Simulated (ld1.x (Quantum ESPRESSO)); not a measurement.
**What the settings do to the TM potential of Po (Z = 84)**

Base potential:

* Element: polonium
* Generator: ld1.x (Quantum ESPRESSO) 7.5
* Type: norm-conserving Troullier–Martins (Kleinman–Bylander form)
* Functional: PBEsol
* Relativity: scalar-relativistic
* Frozen core: [Xe] 4f14
* Valence charge: 16
* Reference configuration: 5d10 6s2 6p4
* Partial waves: 6s (bound): rc 1.55 bohr; 6p (bound): rc 2.45 bohr; 5d (bound): rc 1.55 bohr
* Local potential: the d channel
* Core correction: none

All-electron outer shells of the reference configuration (PBEsol, scalar-relativistic, ld1.x):

```json
{"shell": "5s", "level (eV)": "-171.91", "outermost node (bohr)": "0.43", "outermost maximum (bohr)": "0.76"}
{"shell": "5p", "level (eV)": "-106.14", "outermost node (bohr)": "0.47", "outermost maximum (bohr)": "0.83"}
{"shell": "5d", "level (eV)": "-33.20", "outermost node (bohr)": "0.50", "outermost maximum (bohr)": "0.99"}
{"shell": "6s", "level (eV)": "-16.97", "outermost node (bohr)": "0.96", "outermost maximum (bohr)": "1.79"}
{"shell": "6p", "level (eV)": "-5.65", "outermost node (bohr)": "1.11", "outermost maximum (bohr)": "2.30"}
```

Cutoffs, loose and tight: the cutoffs (Ry, on a coarse ladder) from which the occupation-weighted sum of valence levels, in a spherical-Bessel basis at the reference potential, stays within 10 and 1 mRy of its value at 400 Ry. They do not see the model core or the augmentation charge, which bear on the density cutoff. Test errors are all-electron minus pseudo excitation energies from the reference, over the configurations 5d10 6s2 6p3; 5d10 6s2 6p2; 5d10 6s2 6p1; 5d10 6s1 6p4; 5d10 6s2 6p4.3; 5d9 6s2 6p4; 5d10 6s2 6p0. A dash means not determined; rows that change the core or the reference have their own tests. The largest error is taken over the tests solved by every variant that gives reliable tests at all: 5d10 6s1 6p4; 5d10 6s2 6p0; 5d10 6s2 6p2; 5d10 6s2 6p3; 5d10 6s2 6p4.3.

A true bound ghost makes a file unfit for plane-wave use even where its test errors are small: the radial tests pick states by their node count and pass the ghost by. Where a test does run into it, the solver fails or the error is huge.

| change | outcome | cutoff, loose | cutoff, tight | bound ghosts | largest test error (meV) |
| --- | --- | --- | --- | --- | --- |
| base | generated | 70 Ry | 110 Ry | s, p | -49 |
| core correction a·sin(br)/r model core inside 0.80 bohr | generated | 70 Ry | 110 Ry | s, p | -60 |
| all radii scaled by about 1.37 (s 2.12, p 3.34, d 2.12 bohr) | generated | 55 Ry | 90 Ry | s, p | -285 |
| wave 6s (bound): rc 1.55 bohr becomes 6s (bound): rc 2.04 bohr | generated | 60 Ry | 100 Ry | s, p | -41 |
| wave 5d (bound): rc 1.55 bohr becomes 5d (bound): rc 1.46 bohr | generated | 60 Ry | 110 Ry | s, p | -49 |

Task: What comes out with this change to the base: core [Xe] 4f14 5d10, valence charge 6; reference 6s2 6p4; waves now 6s (bound): rc 0.90 bohr; 6p (bound): rc 1.10 bohr; local potential all-electron potential smoothed inside 0.75 bohr (lloc = -1); core correction a·sin(br)/r model core inside 0.60 bohr?

Result: outcome: failed: run_pseudo: Errors in PS-KS equation. Cause: the pseudo-atom solver did not find the valence states with the expected number of nodes, which is the usual sign of a ghost state.

Task: What comes out with this change to the base: wave 6p (bound): rc 2.45 bohr becomes 6p (bound): rc 2.74 bohr?

Result: outcome: generated; cutoff, loose: 70 Ry; cutoff, tight: 110 Ry; bound ghosts: s, p; largest test error (meV): -94.

Run times: 7 timed runs behind this (1 unconverged or failed) lasted 0.39 to 6.5 s of wall time each (median 3.7 s), on one thread (processor not recorded).
